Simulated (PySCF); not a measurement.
PySCF input (HF/def2-TZVPD):

```python
from pyscf import gto, scf, dft

mol = gto.M(
    atom='''
    Te    0.02798640    0.00963093    0.86948571
    Br    0.82451525   -1.70908550   -0.65426019
    Br   -0.86609505    1.69477669   -0.63754715
    ''',
    basis='def2-tzvpd',
    ecp='def2-tzvp',
    charge=1,
    spin=1,
    verbose=4,
)

mf = scf.UHF(mol).density_fit(auxbasis='def2-universal-jkfit')
mf.conv_tol = 1e-9
mf.max_cycle = 100
mf.max_memory = 1500
mf.kernel()
if not mf.converged:
    mf = mf.newton()
    mf.kernel(mf.make_rdm1())
for _ in range(2):
    mo, _, stable, _ = mf.stability(return_status=True)
    if stable:
        break
    mf.kernel(mf.make_rdm1(mo, mf.mo_occ))
mf.analyze()
```

End of the output:

```
Extra cycle  E= -5411.58834545468  delta_E= -4.46e-11  |g|= 3.98e-06  |ddm|= 1.17e-05
converged SCF energy = -5411.58834545468  <S^2> = 0.76670785  2S+1 = 2.0166386
uhf_internal: lowest eigs of H = [0.16949485 0.17390795 0.21237585]
<class 'pyscf.df.df_jk.DFUHF'> wavefunction is stable in the internal stability analysis
**** SCF Summaries ****
Total Energy =                       -5411.588345454678347
Nuclear Repulsion Energy =             536.247560838931122
One-electron Energy =                -8681.508232308675360
Two-electron Energy =                 2733.672326015065664
Two-electron Coulomb Energy =         2932.555957916081752
DFT Exchange-Correlation Energy =     -198.883631901016088
HOMO-LUMO gap [eV] =                     9.017485466262981
**** MO energy ****
                             alpha | beta                alpha | beta
MO #1   energy= -490.255584853556  | -490.255204294215  occ= 1 | 1
MO #2   energy= -490.255584830779  | -490.255204272634  occ= 1 | 1
MO #3   energy= -65.3966391586193  | -65.3964035689627  occ= 1 | 1
MO #4   energy= -65.3966390117812  | -65.3964033785326  occ= 1 | 1
MO #5   energy= -58.7516870205417  | -58.7519938281683  occ= 1 | 1
MO #6   energy= -58.7516848002272  | -58.7519916098787  occ= 1 | 1
MO #7   energy= -58.7508789943552  | -58.7500211658018  occ= 1 | 1
MO #8   energy= -58.7508789689049  | -58.750019129307   occ= 1 | 1
MO #9   energy= -58.7501512405712  | -58.7494812042037  occ= 1 | 1
MO #10  energy= -58.7501492010963  | -58.7494811815543  occ= 1 | 1
MO #11  energy= -10.0689092717368  | -10.0681566049039  occ= 1 | 1
MO #12  energy= -10.0689071459518  | -10.0681535663775  occ= 1 | 1
MO #13  energy= -7.68011008110324  | -7.68102580709233  occ= 1 | 1
MO #14  energy= -7.68010907828959  | -7.68102466883533  occ= 1 | 1
MO #15  energy= -7.6747352796769   | -7.67254271168265  occ= 1 | 1
MO #16  energy= -7.67473495071737  | -7.67254226090669  occ= 1 | 1
MO #17  energy= -7.67280971902354  | -7.67132016471401  occ= 1 | 1
MO #18  energy= -7.67280939543523  | -7.67131964616956  occ= 1 | 1
MO #19  energy= -7.45800693092762  | -7.45098706612303  occ= 1 | 1
MO #20  energy= -5.42769793551914  | -5.42159280609097  occ= 1 | 1
MO #21  energy= -5.42300232733986  | -5.41872088401668  occ= 1 | 1
MO #22  energy= -5.41945804389147  | -5.40943091340606  occ= 1 | 1
MO #23  energy= -3.42340768303352  | -3.42340021553891  occ= 1 | 1
MO #24  energy= -3.42340728837714  | -3.42339652468348  occ= 1 | 1
MO #25  energy= -3.4202679371989   | -3.41962633605057  occ= 1 | 1
MO #26  energy= -3.42026506898759  | -3.41961871370014  occ= 1 | 1
MO #27  energy= -3.4193303722888   | -3.4195726659627   occ= 1 | 1
MO #28  energy= -3.41931780266556  | -3.41955998475244  occ= 1 | 1
MO #29  energy= -3.41060320016016  | -3.40959922483585  occ= 1 | 1
MO #30  energy= -3.41059986179436  | -3.40959862659274  occ= 1 | 1
MO #31  energy= -3.4105804568999   | -3.40959151587492  occ= 1 | 1
MO #32  energy= -3.41057671463811  | -3.40958959490721  occ= 1 | 1
MO #33  energy= -2.28151929470482  | -2.27895745832312  occ= 1 | 1
MO #34  energy= -2.28033153849122  | -2.27743418328656  occ= 1 | 1
MO #35  energy= -2.27966101054234  | -2.27211227260164  occ= 1 | 1
MO #36  energy= -2.27662760864305  | -2.26852973985805  occ= 1 | 1
MO #37  energy= -2.27591058265686  | -2.26818125346353  occ= 1 | 1
MO #38  energy= -1.27676390144346  | -1.26097497845209  occ= 1 | 1
MO #39  energy= -1.22487141582041  | -1.21979380157037  occ= 1 | 1
MO #40  energy= -1.04582933487022  | -0.982254891826244 occ= 1 | 1
MO #41  energy= -0.736809140677462 | -0.732766512498103 occ= 1 | 1
MO #42  energy= -0.722411458066804 | -0.701993498168208 occ= 1 | 1
MO #43  energy= -0.709330720660125 | -0.65717046957518  occ= 1 | 1
MO #44  energy= -0.651922204627214 | -0.627004014276633 occ= 1 | 1
MO #45  energy= -0.632124411129019 | -0.626997967181264 occ= 1 | 1
MO #46  energy= -0.627289328336194 | -0.624563457388978 occ= 1 | 1
MO #47  energy= -0.587351223330123 | -0.255964741964005 occ= 1 | 0
MO #48  energy= -0.196827617614564 | -0.179922661892614 occ= 0 | 0
MO #49  energy= -0.186317311188436 | -0.175688720469776 occ= 0 | 0
MO #50  energy= -0.0846756353913252 | -0.0806564657365587 occ= 0 | 0
MO #51  energy= -0.0681089229392833 | -0.0642135216450031 occ= 0 | 0
MO #52  energy= -0.0628297692580385 | -0.0622981962070526 occ= 0 | 0
MO #53  energy= -0.0591898080566655 | -0.0587453692914208 occ= 0 | 0
MO #54  energy= -0.0457396054131583 | -0.0393383689024583 occ= 0 | 0
MO #55  energy= -0.0378898036381584 | -0.0376262697151167 occ= 0 | 0
MO #56  energy= -0.0286981717965279 | -0.0245847622482169 occ= 0 | 0
MO #57  energy= -0.0252717928017936 | -0.0245683883080245 occ= 0 | 0
MO #58  energy= -0.024917367511005 | -0.0235489326607793 occ= 0 | 0
MO #59  energy= -0.000276621815910316 | 0.00550007706106759 occ= 0 | 0
MO #60  energy= 0.000994806892751249 | 0.0103704211324556 occ= 0 | 0
MO #61  energy= 0.00545922574211538 | 0.0143857120414409 occ= 0 | 0
MO #62  energy= 0.0217741761274936 | 0.0246633477966936 occ= 0 | 0
MO #63  energy= 0.0318332449198408 | 0.0329281500511124 occ= 0 | 0
MO #64  energy= 0.0560343094256983 | 0.057782539034925  occ= 0 | 0
MO #65  energy= 0.0628644573207232 | 0.0638340794959946 occ= 0 | 0
MO #66  energy= 0.0666780665387749 | 0.0714756837966481 occ= 0 | 0
MO #67  energy= 0.069957486399142  | 0.0715796293570352 occ= 0 | 0
MO #68  energy= 0.0925768519739418 | 0.0967860244619362 occ= 0 | 0
MO #69  energy= 0.106734014913589  | 0.107759964252817  occ= 0 | 0
MO #70  energy= 0.11100854913102   | 0.118114456845433  occ= 0 | 0
MO #71  energy= 0.115883816672496  | 0.118827104653465  occ= 0 | 0
MO #72  energy= 0.118582202059121  | 0.128227151363268  occ= 0 | 0
MO #73  energy= 0.123128153546574  | 0.134888886799459  occ= 0 | 0
MO #74  energy= 0.137078107327474  | 0.138626359197918  occ= 0 | 0
MO #75  energy= 0.143378528484484  | 0.144776918007882  occ= 0 | 0
MO #76  energy= 0.144234007517757  | 0.149561313136932  occ= 0 | 0
MO #77  energy= 0.186172958077995  | 0.186438707207073  occ= 0 | 0
MO #78  energy= 0.213212952006485  | 0.231039691218647  occ= 0 | 0
MO #79  energy= 0.232461215694107  | 0.249752077406438  occ= 0 | 0
MO #80  energy= 0.2414717830769    | 0.255920826653173  occ= 0 | 0
MO #81  energy= 0.243010452330127  | 0.265037245491404  occ= 0 | 0
MO #82  energy= 0.254255868021278  | 0.266211272223849  occ= 0 | 0
MO #83  energy= 0.267347372248798  | 0.270265274434866  occ= 0 | 0
MO #84  energy= 0.344490822760868  | 0.346855536420964  occ= 0 | 0
MO #85  energy= 0.355392591328458  | 0.36093433033771   occ= 0 | 0
MO #86  energy= 0.355561404924212  | 0.361687332412299  occ= 0 | 0
MO #87  energy= 0.364086357634919  | 0.368170761281878  occ= 0 | 0
MO #88  energy= 0.391368666014353  | 0.393379721093004  occ= 0 | 0
MO #89  energy= 0.405643388391654  | 0.407111232614371  occ= 0 | 0
MO #90  energy= 0.416498470102429  | 0.421867944232947  occ= 0 | 0
MO #91  energy= 0.420581668422679  | 0.424381369174998  occ= 0 | 0
MO #92  energy= 0.429686701419185  | 0.430924778959505  occ= 0 | 0
MO #93  energy= 0.430443522067876  | 0.433527564327808  occ= 0 | 0
MO #94  energy= 0.446205285099665  | 0.457975398506265  occ= 0 | 0
MO #95  energy= 0.474125438514989  | 0.491091852138135  occ= 0 | 0
MO #96  energy= 0.477988235781312  | 0.491974796162308  occ= 0 | 0
MO #97  energy= 0.511975193655697  | 0.517746872647363  occ= 0 | 0
MO #98  energy= 0.513321496165097  | 0.519629435874952  occ= 0 | 0
MO #99  energy= 0.549901846273775  | 0.553576277950077  occ= 0 | 0
MO #100 energy= 0.601063122921756  | 0.603598952085194  occ= 0 | 0
MO #101 energy= 0.624808156569744  | 0.630189246276596  occ= 0 | 0
MO #102 energy= 0.748697772442566  | 0.772437585531174  occ= 0 | 0
MO #103 energy= 0.791015450255712  | 0.820421485072298  occ= 0 | 0
MO #104 energy= 0.806715068911216  | 0.831038819496436  occ= 0 | 0
[...]
```
